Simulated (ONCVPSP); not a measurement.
Scattering properties, ONCV potential for In

| Quantity | Value |
| --- | --- |
| Element | indium |
| Generator | ONCVPSP 4.0.1 |
| Type | optimised norm-conserving Vanderbilt (ONCV) |
| Functional | PBE |
| Relativity | scalar-relativistic |
| Frozen core | [Ar] 3d10 |
| Valence charge | 21 |
| Reference configuration | 4s2 4p6 4d10 5s2 5p1 |
| Partial waves | 4s+5s: rc 1.50 bohr, ncon 5, nbas 9, qcut 7 1/bohr, 2 projectors; 4p+5p: rc 1.45 bohr, ncon 5, nbas 9, qcut 11.1 1/bohr, 3 projectors, debl 1.6 Ha; 4d: rc 1.20 bohr, ncon 4, nbas 7, qcut 9.3 1/bohr, 1 projector |
| Local potential | polynomial inside 0.90 bohr (lpopt 5, dvloc0 0 Ha) |
| Core correction | none |

The phase is arctan(r·R′/R) of the radial function R(r), unwrapped; energies in Ha, scanned from -6 to 5 Ha. A pole is an energy at which the radial function vanishes at the test radius. The pseudo phase is shifted by a multiple of π to meet the all-electron one at the reference energy, and phase errors are pseudo minus all-electron; the curves can meet again beyond the range given. Levels narrower than the energy grid can be missing from the lists of poles.

Q: For each channel, where are the poles, and over which energies does the pseudopotential scatter like the atom?

A:

```csv
channel,radius (bohr),reference energy (Ha),"poles, all-electron","poles, pseudo",unbroken range about the reference energy with phases within 0.05 rad,phase error 1 Ha above the reference energy (rad)
s,1.52,-0.30,-4.07,"-4.07, 4.99",below 4.8,-0.002
p,1.47,-0.09,-2.24,-2.24,the whole range,+0.000
d,1.22,-0.68,2.07,2.03,the whole range,-0.001
```

Phases in the d channel:

```tsv
E (Ha)	all-electron	pseudo
-5.96	1.190	1.188
-5.68	1.171	1.169
-5.40	1.151	1.149
-5.12	1.127	1.124
-4.84	1.099	1.096
-4.56	1.066	1.063
-4.28	1.027	1.024
-4.00	0.980	0.976
-3.72	0.921	0.917
-3.44	0.847	0.843
-3.16	0.752	0.748
-2.88	0.628	0.623
-2.60	0.464	0.458
-2.32	0.249	0.243
-2.04	-0.014	-0.019
-1.76	-0.301	-0.305
-1.48	-0.571	-0.573
-1.20	-0.793	-0.794
-0.92	-0.965	-0.965
-0.64	-1.095	-1.095
-0.36	-1.195	-1.195
-0.08	-1.273	-1.274
0.20	-1.336	-1.337
0.48	-1.387	-1.388
0.76	-1.430	-1.431
1.04	-1.467	-1.469
1.32	-1.499	-1.502
1.60	-1.528	-1.531
1.88	-1.554	-1.558
2.16	-1.578	-1.582
2.44	-1.601	-1.606
2.72	-1.623	-1.629
3.00	-1.643	-1.651
3.28	-1.664	-1.673
3.56	-1.685	-1.696
3.84	-1.706	-1.719
4.12	-1.728	-1.744
4.40	-1.751	-1.770
4.68	-1.776	-1.799
4.96	-1.803	-1.831
```

Timing: the ONCVPSP run behind this needed 5.1 s of wall time on one thread (processor not recorded).
